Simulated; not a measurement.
`C=C(O)BCl` + `OC[BH][AlH2]` → `OCBBCl` + `C=[C](O)[AlH2]`  (redistribution)

Gas-phase electronic energies from the program, PBE0-D4/def2-TZVP geometries. CCSD(T)/CBS adds triple-zeta CCSD(T) − MP2 to the extrapolated MP2 energy (def2 sets, frozen cores). DFT in def2-TZVPP. B3LYP here is the variant with VWN-RPA as its local correlation; programs differ in this. Each species was taken in one conformer, which may not be the lowest. Close contacts that the SMILES don't draw, and that count in the energies: B···O 1.69 Å in `OCBBCl`.

| level | ΔE (kcal/mol) | difference from CCSD(T)/CBS |
| --- | --- | --- |
| PBE0-D4 | 1.2 | 0.4 |
| B3LYP-D4 | 2.3 | 1.5 |
| ωB97X-V | 0.7 | -0.1 |
| r2SCAN | 0.1 | -0.7 |
| PBE0 | 1.4 | 0.6 |
| B3LYP | 2.7 | 1.9 |
| MP2/def2-TZVPP | -1.2 | -2.0 |
| CCSD/def2-TZVPP | 1.7 | 0.9 |
| SCS-MP2/def2-QZVPP | 0.5 | -0.3 |
| HF/CBS(def2) | 8.8 | 8.0 |
| CCSD(T)/CBS | 0.8 | 0 |

Largest T1 diagnostic among the species: 0.013.

In def2-TZVPP, CCSD(T) changes the Hartree–Fock value by −8.4 kcal/mol (the triples alone add −1.4 kcal/mol) and MP2 changes it by −9.9 kcal/mol. From PBE to PBE0 (25 % exact exchange), in def2-TZVPP and without D4, ΔE moves by +1.2 kcal/mol.

CCSD(T)/CBS has its own doubt, a few kJ/mol and more with outer-core shells, so smaller differences from it don't rank the levels.

Wall-clock times of runs on species here (9 to 10 atoms): PBE0-D4/def2-TZVPP single point (4 runs), 1.9 to 3.3 s each on 2 to 4 threads; PBE0-D4/def2-TZVP vibrational analysis (3 runs), 97 s to 2.5 min each on 2 threads. They ran on various AMD EPYC, Arm Neoverse and Intel Xeon processors. The hosts were shared with other jobs. The program was a development build.
